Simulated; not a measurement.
Results of a calculation; reference values are marked as such.
Kinetic energies: the exact non-interacting value of the Kohn-Sham orbitals and orbital-free approximations, in hartree. Species: Xe3+ [Kr] 4d10 5s2 5p3; P [Ne] 3s2 3p3; Th4+ [Rn]; C3+ [He] 2s1; Tc [Kr] 4d5 5s2. Level of theory: non-relativistic Kohn-Sham, exchange-only PBE, spin-polarised, spherical densities, point nucleus (a radial shooting solver on a logarithmic mesh with Libxc functionals). Every spin shell is full or empty, so the densities are truly spherical. Functionals are evaluated on that one density, not self-consistently.

functional         Xe3+        P     Th4+      C3+       Tc
exact           7229.10  340.592  24355.7  34.6737  4204.26
Thomas-Fermi     6853.9   315.46    23277   31.220   3971.7
TF + vW          9785.0   526.35    31565   63.988   5809.1
TF + vW/9        7179.5   338.89    24198   34.861   4175.9
LC94             7233.0   341.22    24366   34.795   4207.6
APBEK            7236.6   341.67    24371   34.780   4210.3
revAPBEK         7248.9   342.94    24402   35.067   4218.4
LKT              8576.0   447.45    28067   54.035   5060.2
DePristo-Kress   7220.6   340.82    24310   34.632   4201.6
Ernzerhof        7198.8   341.10    24246   35.826   4188.6

Time and hardware: 5 timed runs behind this needed 0.11 to 0.42 s of wall time each (median 0.3 s), on one thread (processor not recorded).
